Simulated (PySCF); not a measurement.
Several compounds and their computed core spectra got separated.

Level of theory: PySCF 2.14.0, delta-SCF UKS SCAN, pcX-2 on the ionised atom, pcseg-1 elsewhere, spin-free X2C. Geometries: PBE0-D3(BJ)/def2-SVP; isolated species, one conformer each.

Line lists (1s up to Mg, 2p3/2 beyond; areas count atoms within a level, one atom standing for each set equivalent by bonding):
1. B 1s: 195.23 eV; C 1s: 290.86 (area 1), 293.02 (area 1) eV; N 1s: 404.06 (area 1), 408.32 (area 1) eV
2. C 1s: 289.76 (area 1), 290.27 (area 1), 290.32 (area 2) eV; N 1s: 404.50 eV; Si 2p3/2: 106.41 eV
3. C 1s: 289.55 (area 1), 289.89 (area 1), 289.91 (area 1), 290.49 (area 1), 291.41 (area 1) eV; O 1s: 538.31 eV; Si 2p3/2: 107.66 eV

Structures:
A. `N[SiH2]C1CCC1`
B. `C/C=C\C=C/O[SiH3]`
C. `C[NH2+][BH2-]C#N`

Which list belongs to which compound?

- 1 = C: no other candidate has this set of levels. B 1s: 195.23 four-coordinate boron; C 1s: 290.86 cyano carbon, 293.02 N-methyl carbon; N 1s: 404.06 cyano nitrogen, 408.32 nitrogen bonded to B, C and 2 H.
- 2 = A: no other candidate has this set of levels. C 1s: 289.76 sp3 carbon bound to silicon, 290.27 four-membered-ring carbon, 290.32 four-membered-ring carbon (×2); N 1s: 404.50 silicon-bound nitrogen; Si 2p3/2: 106.41 SiH2 silicon.
- 3 = B: no other candidate has this set of levels. C 1s: 289.55 alkene CH carbon, 289.89 alkene CH carbon, 289.91 alkene CH carbon, 290.49 allylic carbon, 291.41 vinylic carbon bearing oxygen; O 1s: 538.31 silyl ether oxygen; Si 2p3/2: 107.66 oxygen-bound silicon.

The 2p values aren't plain energy differences: one relaxed spin-free 2p hole is combined with a matrix within the shell (ground-state 2p orbital-energy differences and spin–orbit coupling). 2p3/2, the mean of its two sublevels, lies a third of the splitting below the shell's mean and 2p1/2 two thirds above it; the statistical areas are 2:1.

Time and hardware: 3 timed runs behind this (inputs of 12 to 17 atoms) needed 36 to 79 s of wall time each, on one thread (processor not recorded).
